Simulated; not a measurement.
Reaction (substitution at a C–C bond): `C=CCCC(C)C` + `BNCO` → `BNCOC=C` + `CCC(C)C`

Isolated molecules relaxed with PBE0-D4/def2-TZVP; ΔE leaves out vibrations. CBS: MP2 limit from def2 TZ/QZ plus the TZ coupled-cluster correction, frozen cores. Functionals use def2-TZVPP. Each species was taken in one conformer, which may not be the lowest.

`C=CCCC(C)C`:

```xyz
21

C    -1.974   -2.054    2.060
C    -1.054   -2.036    1.106
C    -0.042   -0.958    0.907
C    -0.177   -0.281   -0.454
C     0.921    0.728   -0.777
C     0.777    1.224   -2.209
C     0.931    1.900    0.195
H    -2.690   -2.863    2.145
H    -2.042   -1.256    2.794
H    -1.025   -2.855    0.388
H    -0.134   -0.225    1.712
H     0.965   -1.389    0.983
H    -0.184   -1.054   -1.233
H    -1.154    0.216   -0.513
H     1.885    0.208   -0.693
H     1.578    1.921   -2.471
H    -0.175    1.749   -2.342
H     0.802    0.397   -2.922
H     1.114    1.582    1.223
H    -0.030    2.426    0.173
H     1.709    2.620   -0.070
```

`BNCO`:

```xyz
10

B    -1.286   -0.479    0.766
N    -0.573    0.205   -0.207
C     0.824    0.542   -0.161
O     1.568   -0.095   -1.165
H    -0.710   -0.828    1.757
H    -2.447   -0.702    0.590
H    -1.027    0.499   -1.060
H     1.185    0.292    0.842
H     0.970    1.611   -0.332
H     1.495   -1.045   -1.030
```

`BNCOC=C`:

Z-matrix (Å, degrees):
```
C
N 1 1.422
O 1 1.416 2 108.7
H 1 1.098 2 111.5 3 -119.5
H 1 1.094 2 109.0 3 120.0
B 2 1.388 1 125.9 3 -109.7
H 2 1.009 1 113.8 3 68.1
C 3 1.346 1 116.3 2 -177.7
H 6 1.195 2 118.8 1 179.3
H 6 1.197 2 118.6 1 -1.4
C 8 1.330 3 128.1 1 -2.0
H 8 1.085 3 110.1 1 178.1
H 11 1.081 8 118.5 3 -180.0
H 11 1.081 8 123.9 3 -0.4
```

`CCC(C)C`:

Cartesian coordinates in Å:
```
C -1.990 -0.574 0.133
C -0.902 0.481 0.240
C 0.428 0.094 -0.402
C 1.392 1.271 -0.378
C 1.057 -1.123 0.263
H -1.730 -1.486 0.675
H -2.934 -0.209 0.544
H -2.169 -0.849 -0.911
H -0.725 0.723 1.296
H -1.255 1.407 -0.226
H 0.227 -0.159 -1.452
H 2.337 1.024 -0.868
H 1.620 1.562 0.653
H 0.968 2.144 -0.883
H 0.418 -2.005 0.196
H 1.246 -0.926 1.324
H 2.013 -1.373 -0.203
```

Question: Is it downhill or uphill in electronic energy at CCSD(T)/CBS, and by how much? (An estimate is asked.)

Answer: the program gave: Uphill: ΔE = +25.0 kJ/mol.

Question: What do these levels give: PBE-D4, PBE0-D4, ωB97X-V, ωB97M-V, PBE, r2SCAN, PBE0, HF/def2-TZVPP, SCS-MP2/def2-TZVPP, CCSD/def2-TZVPP, CCSD(T)/def2-TZVPP, MP2/def2-QZVPP? (Best estimate.)

Answer: The calculation gave: PBE-D4 13.7, PBE0-D4 17.5, ωB97X-V 16.4, ωB97M-V 18.6, PBE 13.1, r2SCAN 11.8, PBE0 16.9, HF/def2-TZVPP 19.0, SCS-MP2/def2-TZVPP 23.6, CCSD/def2-TZVPP 23.9, CCSD(T)/def2-TZVPP 23.0, MP2/def2-QZVPP 26.0 kJ/mol.

Largest T1 diagnostic among the species: 0.013.

From PBE to PBE0 (25 % exact exchange), in def2-TZVPP and without D4, ΔE moves by +3.8 kJ/mol. In def2-TZVPP, CCSD(T) changes the Hartree–Fock value by +4.0 kJ/mol (the triples alone add −0.9 kJ/mol) and MP2 changes it by +5.8 kJ/mol.

Wall times of runs on species here (10 to 21 atoms): PBE0-D4/def2-TZVPP single point (4 runs), 2.5 to 21 s each on 2 to 4 threads, plus one NVIDIA H100 GPU for 2 of the runs; wB97X-V/def2-TZVPP single point (4 runs), 4.2 to 19 s each on 2 to 4 threads, plus one NVIDIA H100 GPU for 2 of the runs; B97M-V/def2-TZVPP single point (3 runs), 4 to 17 s each on 2 threads, plus one NVIDIA H100 GPU for 2 of the runs; MP2/def2-QZVPP single point (4 runs), 6.5 to 30 s each on 2 to 4 threads, plus one NVIDIA H100 GPU for 2 of the runs; PBE0-D4/def2-TZVP relaxation (4 runs), 20 to 41 s each on 2 to 4 threads, plus one NVIDIA H100 GPU for 2 of the runs; PBE0-D4/def2-TZVP vibrational analysis, 1.9 min on 2 threads. They ran on various AMD EPYC, Arm Neoverse and Intel Xeon processors. The hosts and some GPUs were shared, so the times are rough. The program was a development build.
